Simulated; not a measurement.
Isoelectronic series with 13 electrons, all held in the configuration [Ne] 3s2 3p1, which need not be the ground one along the series. Calculated with a radial shooting solver on a logarithmic mesh with Libxc functionals: Dirac Kohn-Sham, BLYP, spin-unpolarised, spherical densities, finite nucleus; open shells are shared between the two j in proportion to 2j + 1; Fermi nuclear charge, rms radius of each element as measured or else 0.836 A^(1/3) + 0.57 fm. Total energies (hartree) and mean radii <r> (bohr):

ion    E (hartree)   3p3/2   3p1/2   3s1/2    2p3/2
Ac76+  -18011.9405  0.1475  0.1335  0.1433  0.05717
Th77+  -18487.0987  0.1456  0.1313  0.1411  0.05645
Pa78+  -18971.8622  0.1437  0.1292  0.1389  0.05575
U79+   -19464.6849  0.1419  0.1272  0.1368  0.05506
Np80+  -19967.9702  0.1401  0.1251  0.1347  0.05439
Pu81+  -20479.4260  0.1383  0.1231  0.1326  0.05373
Am82+  -21001.2667  0.1366  0.1212  0.1306  0.05308
Cm83+  -21533.6815  0.1349  0.1193  0.1286  0.05245
Bk84+  -22075.7564  0.1332  0.1174  0.1266  0.05183
Cf85+  -22628.0595  0.1316  0.1155  0.1247  0.05123
Es86+  -23191.2234  0.1300  0.1137  0.1228  0.05063
Fm87+  -23765.1198  0.1285  0.1119  0.1209  0.05005
Md88+  -24350.5499  0.1269  0.1102  0.1191  0.04948
No89+  -24947.5917  0.1254  0.1084  0.1173  0.04892
Lr90+  -25556.0623  0.1240  0.1067  0.1155  0.04838
Rf91+  -26177.2964  0.1225  0.1050  0.1138  0.04784

Cost: 16 timed runs behind this took 0.09 s of wall time each, on one thread (processor not recorded).
